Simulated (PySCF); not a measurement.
Compound: fac-W(CNMe)3(CO)3, C₉H₉N₃O₃W (singlet state).
Geometry (PBE0-D3(BJ)/def2-SVP, Å), atoms numbered from 1 in this order:
```xyz
25
C9H9N3O3W angstrom
W     -0.7711   -0.7660   -0.7705
C     -0.7786   -0.7708    1.3418
N     -0.8000   -0.7930    2.5176
C     -0.8557   -0.8658    3.9141
H     -0.6213   -1.8859    4.2574
H     -1.8625   -0.6023    4.2753
H     -0.1318   -0.1713    4.3689
C     -0.7547   -0.7620   -2.8108
O     -0.7428   -0.7611   -3.9629
C      1.3412   -0.7685   -0.7666
N      2.5170   -0.7902   -0.7856
C      3.9130   -0.8624   -0.8575
H      4.2653   -0.5484   -1.8527
H      4.2559   -1.8938   -0.6784
H      4.3758   -0.2070   -0.1029
C     -2.8114   -0.7630   -0.7732
O     -3.9637   -0.7622   -0.7741
C     -0.7752    1.3468   -0.7718
N     -0.7981    2.5227   -0.7866
C     -0.8803    3.9184   -0.8544
H     -1.9078    4.2550   -0.6439
H     -0.5984    4.2739   -1.8581
H     -0.2053    4.3842   -0.1194
C     -0.7636   -2.8057   -0.7672
O     -0.7558   -3.9580   -0.7679
```

Method used: PySCF, TDDFT wB97X-D/def2-SVPD, vertical, gas phase, core orbitals frozen in the response, def2 core potentials past Kr. Spin–orbit coupling is left out.

Kohn–Sham orbitals with the atoms that hold most of them (Löwdin shares over 4%, at most four atoms):

```csv
orbital,ε (eV),atoms
HOMO-3,-11.43,"N19 14%, C18 13%, N11 12%, N3 10%"
HOMO-2,-6.67,"W1 46%, C24 8%, O25 6%, C16 5%"
HOMO-1,-6.67,"W1 46%, C8 8%, O9 6%, C16 5%"
HOMO,-6.67,"W1 46%, C16 7%, O17 6%, C8 5%"
LUMO,1.29,"C2 10%, W1 10%, C8 9%, N3 8%"
LUMO+1,1.29,"W1 10%, C18 9%, C10 9%, C16 9%"
LUMO+2,1.33,"W1 11%, C2 9%, C18 9%, C10 8%"
```

Within 0.005 eV of a neighbour in this list lie HOMO-2/HOMO-1/HOMO and LUMO/LUMO+1.

(1) How does S1 compare with the orbital gap of 7.96 eV?

Answers

(1) S1 is at 3.40 eV (f = 0.0000), 4.56 eV below the gap, made of HOMO-2/HOMO-1/HOMO→LUMO/LUMO+1 (≥69%), HOMO-2/HOMO-1/HOMO→LUMO+2 (≥12%). S1/S2 lie within about 0.01 eV of each other. Without the coupling terms of the response equations the lowest excitation would equal the gap.

For S1 the Löwdin share of tungsten is 46% in HOMO-1 and 10% in LUMO.

Next come S2 at 3.40 eV (f 0.0001), HOMO-2/HOMO-1/HOMO→LUMO/LUMO+1 (≥61%); S3 at 3.49 eV (f 0.0000), HOMO-2/HOMO-1/HOMO→LUMO/LUMO+1 (≥72%); S4 at 3.56 eV (f 0.0003), HOMO-2/HOMO-1/HOMO→LUMO+2 (≥57%), HOMO-2/HOMO-1/HOMO→LUMO/LUMO+1 (≥28%); S5 at 3.56 eV (f 0.0003), HOMO-2/HOMO-1/HOMO→LUMO+2 (≥52%), HOMO-2/HOMO-1/HOMO→LUMO/LUMO+1 (≥35%).

Orbitals of the list HOMO-3 to LUMO+2 that lie within 0.01 eV of each other are written together with a slash and their weights summed (≥ marks a lower bound); for degenerate orbitals outside that list single weights are arbitrary.

The TDDFT wB97X-D/def2-SVPD run behind this (25 atoms in its input) took 3.9 min of wall time on 2 threads of Intel Xeon Platinum 8488C, with a peak memory of 3.7 GiB. The host was shared, so the time is rough.
